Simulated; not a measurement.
Ionisation ladder of tantalum, from Ta I to Ta XI. Each ion is in the ground configuration listed by NIST, and IE = E(next ion) - E(this ion). Method: Dirac Kohn-Sham, PBE, spin-unpolarised, spherical densities, point nucleus; open shells fill j = l - 1/2 first; computed with a radial shooting solver on a logarithmic mesh with Libxc functionals.

| species | configuration | E (hartree) | IE, Delta-SCF (eV) | -e(HOMO) (eV) | HOMO | <r> HOMO (bohr) | IE, NIST (eV) | kind | error (eV) |
|---|---|---|---|---|---|---|---|---|---|
| Ta I | [Xe] 4f14 5d3 6s2 | -15625.9339 | 8.371 | 3.738 | 5d3/2 | 2.22 | 7.550 | exp. | +0.821 |
| Ta II | [Xe] 4f14 5d3 6s1 | -15625.6263 | 14.862 | 10.656 | 5d3/2 | 2.07 | 16.2 | semi-emp. | -1.338 |
| Ta III | [Xe] 4f14 5d3 | -15625.0801 | 23.864 | 18.506 | 5d3/2 | 1.96 | 23 | theory | +0.764 |
| Ta IV | [Xe] 4f14 5d2 | -15624.2031 | 35.434 | 29.448 | 5d3/2 | 1.82 | 35 | theory | +0.434 |
| Ta V | [Xe] 4f14 5d1 | -15622.9010 | 48.080 | 41.597 | 5d3/2 | 1.72 | 48.27 | semi-emp. | -0.192 |
| Ta VI | [Xe] 4f14 | -15621.1340 | 94.167 | 81.299 | 4f7/2 | 0.636 | 94.01 | semi-emp. | +0.157 |
| Ta VII | [Xe] 4f13 | -15617.6735 | 120.44 | 107.37 | 4f7/2 | 0.614 | 119 | theory | +1.4 |
| Ta VIII | [Kr] 4d10 4f13 5s2 5p5 | -15613.2475 | 138.43 | 127.46 | 4f7/2 | 0.609 | 139 | theory | -0.6 |
| Ta IX | [Kr] 4d10 4f13 5s2 5p4 | -15608.1604 | 156.86 | 147.57 | 5p3/2 | 1.19 | 159 | theory | -2.1 |
| Ta X | [Kr] 4d10 4f13 5s2 5p3 | -15602.3958 | 175.71 | 166.22 | 5p3/2 | 1.17 | 180 | theory | -4.3 |
| Ta XI | [Kr] 4d10 4f13 5s2 5p2 | -15595.9385 | 207.65 | 191.64 | 4f7/2 | 0.594 | 213 | theory | -5.3 |

Reference values: NIST Atomic Spectra Database (exp. = measured, semi-emp. = semi-empirical, theory = theoretical value adopted there). Errors are taken from the NIST values before rounding. The ionisation energy per charge of the ion left behind rises most, in proportion, at Ta VI ([Xe] 4f14), from 9.616 to 15.695 eV. Against the entries that are not theoretical the mean signed error is +0.6 % and the largest +10.9 %. Spin polarisation and multiplet splitting are left out, so open shells lie too high by an amount that depends on their filling.

Beside tabulated values, note that spin-unpolarised runs miss the spin-polarisation part of the exchange energy of open shells.

Timing: 12 timed runs behind this took 0.21 to 5.6 s of wall time each (median 0.23 s), on one thread (processor not recorded).
